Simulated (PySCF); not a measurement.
PySCF was given this input:
```python
from pyscf import gto, scf, dft

mol = gto.Mole()
mol.atom = '''
    Se    0.00000000    0.00000000    0.00000000
'''
mol.basis = 'def2-svp'
mol.spin = 2
mol.verbose = 5
mol.build()

mf = dft.UKS(mol)
mf.xc = 'b3lyp'
mf = mf.density_fit(auxbasis='def2-universal-jkfit')
mf.kernel()
```

Question: What HOMO energy does DF-B3LYP/def2-SVP give?

Answer: -6.39 eV

Question: Estimate the number of basis functions that DF-B3LYP/def2-SVP returns for this input.

Answer: 32

Question: Give the <S^2> at the level DF-B3LYP/def2-SVP.

Answer: 2.002

These values belong to the state on which the SCF converged, which isn't shown to be the lowest.
